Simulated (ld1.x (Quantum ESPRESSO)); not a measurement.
Values are calculated unless marked as measured or tabulated.
Hardness and transferability of assorted potentials

Generated with ld1.x 7.5 (TM, RRKJ, ultrasoft, PAW), atompaw 4.2 or ONCVPSP 4.0.1. The cutoff is in Ry: for ld1.x and atompaw files where the sum of valence levels is converged to 10 mRy in a Bessel basis, for ONCV files where the hardest occupied wave has 1 mHa per electron of residual kinetic energy. The error is the largest all-electron minus pseudo excitation energy over each file’s own four to seven test configurations (ionisations up to +4, promotions, holes and added fractions of an electron), all of which were solved. The labels leave out finer settings (local radius, basis sizes, second energies), which also bear on the numbers. Spin-polarised tests are not counted. The rows are a selection from randomly drawn settings: files with unsolved tests, undetermined cutoffs or missed reference levels are left out.

| element | potential | cutoff (Ry) | largest error (meV) | bound ghosts |
| --- | --- | --- | --- | --- |
| S | ultrasoft, revPBE, non-relativistic, rc 1.30/1.80 (sp), local smoothed, core correction no, reference 3s2 3p2 | 21 | +26 | none |
| Se | TM, PBE, scalar-relativistic, rc 1.65/1.50 (sp), local smoothed, core correction no, reference 4s1 4p5 | 35 | -39 | none |
| Zr | TM semilocal, PBE, scalar-relativistic, rc 3.20/2.64/1.75 (spd), local s, core correction no, reference 4d2 5s2 5p0 | 30 | +383 | none |
| Hg | RRKJ, PBEsol, fully relativistic, rc 1.65/3.20/2.20 (spd), local s, core correction yes, reference 5d10 6s1.75 6p0.25 | 35 | -122 | none |
| Fr | PAW, LDA (PZ), non-relativistic, rc 3.00/3.20/4.70 (spd), local smoothed, core correction yes, reference 6s2 6p6 6d0 7s1 7p0 | 8 | -7.6 | none |

Q: Fill in the row for In: RRKJ, LDA (PZ), scalar-relativistic, rc 1.05/1.55/1.60 (spd), local s, core correction yes, reference 4s2 4p6 4d10 5s0 5p0.

A: cutoff 140 Ry, largest error +1724 meV, bound ghosts: none.

Run times: 6 timed runs behind this took 0.97 to 4.1 s of wall time each (median 1.9 s), on one thread (processor not recorded).
